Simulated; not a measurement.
Breaking the Bi1–H2 bond in BiH3 (SMILES [BiH3]) (multiplicity 1 held, fragments rigid). Energies count from the point at 1.797 Å.
Geometry at that point (charge 0, multiplicity 1):
```xyz
4

Bi     0.00065    -0.00114     0.03585
H     -1.47032    -0.21335    -0.97357
H      0.91973    -1.10345    -1.04484
H      0.49699     1.41118    -0.95748
```

Restricted levels (R-, RO-) in cc, def2 and unpolarised 6-31G sets keep to the state of the molecule at rest. U- levels take the lowest unrestricted solution at each point, which mixes spins at long bonds. Levels need not reach the same state.

Frozen-core correlation. Filled d and f shells under p-block atoms count as core.

The values were computed with an electronic-structure code (Gaussian basis) for Hartree–Fock, density functionals and correlated methods.  In def2 rows elements past Kr take small-core potentials, without spin–orbit coupling.

Question: One of these levels gives 73.67 kcal/mol for the energy at R = 5.749 Å. Which one is it?
(A) R-MP2/def2-SVP
(B) R-CCSD/def2-SVP
(C) R-HF/def2-SVP
(D) U-MP2/def2-SVP

Answer: A, R-MP2/def2-SVP. The others give 144.54 (R-HF/def2-SVP), 54.50 (U-MP2/def2-SVP), 64.31 (R-CCSD/def2-SVP). At this distance restricted CCSD ends too high, as R-HF and R-MP2 do: this is a failure of these methods on a closed-shell reference, and their values are not the bond's true energy.

Doubts at one or more of the structures used: a restricted determinant that unrestricted orbitals would lower (R-HF/def2-SVP, R-MP2/def2-SVP, R-CCSD/def2-SVP); a spin-contaminated determinant (U-MP2/def2-SVP); other coupled-cluster roots lie near (R-CCSD/def2-SVP); T1 above 0.05 (R-CCSD/def2-SVP).

The program is a first-principles code.
